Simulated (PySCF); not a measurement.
Run record: geometry optimisation, `C(C[SiH2]S)=C`.

Method: PBE0-D3(BJ)/def2-SVP geometry optimisation, gas phase (PySCF 2.14.0). Start geometry: GFN2-xTB. The command runs a driver script over a list of jobs; the input below is this job's line of settings and its coordinates in Å.

Command:
```bash
OMP_NUM_THREADS=1 python probes_run.py task.json out
```

Input:
```
{"job": {"xc": "PBE0", "basis": "def2-SVP", "d3": "d3bj", "grid": 1, "shake": 0.01, "kind": "geom"}, "charge": 0, "multiplicity": 1}
C     -1.108460     1.486230     0.606590
C     -1.150160     0.327380     0.003010
C     -0.436400    -0.870350     0.488070
Si     1.217120    -1.150880    -0.512940
S      2.402370     0.595110    -0.322000
H     -0.617380     1.671540     1.534960
H     -1.639220     2.361530     0.198950
H     -1.661300     0.209480    -0.933710
H     -1.047300    -1.746680     0.420000
H     -0.168350    -0.750540     1.561720
H      1.957210    -2.253550     0.048390
H      0.882260    -1.340100    -1.917760
H      1.375420     1.443940    -0.064200
```

Output:
```
step   0  E = -806.11678862  max force = 0.044262
step   1  E = -806.12459986  max force = 0.005116
step   2  E = -806.12480209  max force = 0.001221
step   3  E = -806.12484994  max force = 0.000599
step   4  E = -806.12488464  max force = 0.001231
step   5  E = -806.12490040  max force = 0.001547
step   6  E = -806.12492466  max force = 0.000816
step   7  E = -806.12491766  max force = 0.000681
step   8  E = -806.12491799  max force = 0.000212
step   9  E = -806.12491659  max force = 0.000177
step  10  E = -806.12491683  max force = 0.000165
optimisation converged
```

Energies in Eh; «max force» is the largest Cartesian gradient component in Eh/bohr.

Task: Give the first gradient maximum in eV/Å.

Result: With 1 Eh/bohr = 51.422 eV/Å, 2.276 eV/Å.

Task: How much energy does the optimisation release, in eV?

Result: E(step 0) − E(last step) = 0.008128 Eh, which is 0.221 eV.

In short: final energy -806.12492 Eh after 10 steps; dipole 1.75 D.

Task: Give the final coordinates.

Result: 0.125 Å rms from the input after alignment:
```
atom  x, y, z in Å
C1    -1.1526    1.5302    0.5694
C2    -1.1736    0.3060    0.0311
C3    -0.4203   -0.8750    0.5429
Si4    1.1936   -1.1139   -0.4222
S5     2.4604    0.5950   -0.1474
H6    -0.5970    1.7418    1.4889
H7    -1.7038    2.3582    0.1168
H8    -1.7452    0.1500   -0.8928
H9    -1.0098   -1.8023    0.4411
H10   -0.1533   -0.7571    1.6055
H11    1.9695   -2.2789    0.0949
H12    0.8697   -1.3432   -1.8641
H13    1.4679    1.4654   -0.4501
```

Task: Estimate the wall time. Hardware: Arm Neoverse V1, one thread, on a shared host. And the peak memory of the process?

Result: About 53 s, with 0.52 GiB resident at the peak, the Python interpreter and its libraries included.
Labels such as C1 count atoms from 1, the log's own numbers from 0.
